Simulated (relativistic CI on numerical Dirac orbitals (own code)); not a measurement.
Radial Dirac CI calculation of Po I.

Command:

```sh
python run_levels.py task.json out
```

Input:

```
atom Po  Z=84  charge=0  electrons=84
nucleus A=209  rms_radius_fm=5.5628
hamiltonian dirac-coulomb  breit=on  qed=off  c_scale=1
orbitals kli  potential=per-configuration
slater_scale 0.6
correlation none
mixing on
grid step=0.0125 r_max=259.4
scf mixing=0.4 start=green max_iterations=150 tolerance=2e-08 node_fill=0.05
configurations
  [Xe] 4f14 5d10 6s2 6p4
end
```

Output:

```
SCF 1: [Xe] 4f14 5d10 6s2 6p4
 iter      energy (Ha)   residual   last orbital (Ha)
    1    -22213.979401   2.04e+00     -0.42908
    2    -22229.392019   6.97e-01     -0.24920
    3    -22230.584209   3.17e-01     -0.26709
    4    -22230.836540   3.05e-02     -0.30652
    5    -22230.827050   4.45e-02     -0.28937
    6    -22230.837132   2.59e-03     -0.29790
    7    -22230.837276   2.77e-04     -0.29769
    8    -22230.837285   3.64e-04     -0.29777
    9    -22230.837240   1.85e-06     -0.29772
   10    -22230.837240   1.28e-06     -0.29771
   11    -22230.837240   7.65e-08     -0.29771
   12    -22230.837240   4.19e-09     -0.29771
orbital energies (Ha): 5s -6.3636  5p1/2 -4.7057  5p3/2 -3.7230  5d3/2 -1.3893  5d5/2 -1.2654  6s -0.7241  6p1/2 -0.3835  6p3/2 -0.2977
configuration averages (Ha): Dirac-Coulomb, Breit, QED
  6p4                         -22230.837240   26.978882    0.000000
levels: no., configuration, term, J, E (cm-1), weight
   1 6p4                    3P   2                0.0  0.77
   2 6p4                    1S   0             6055.0  0.50
   3 6p4                    3P   1            17863.2  1.00
   4 6p4                    1D   2            21646.4  0.77
   5 6p4                    3P   0            44016.2  0.50
lowest total energy -22203.922722 Ha
end: converged
```

Against the reference input this run has: Slater scale 0.6, QED terms off. The reference run ends at -22185.270455 Ha with Breit and QED terms.

With so few configurations and no correlation, terms lie too far apart (by 10 to 50 % or more near neutrality), their order can be wrong, and levels of other configurations are missing.
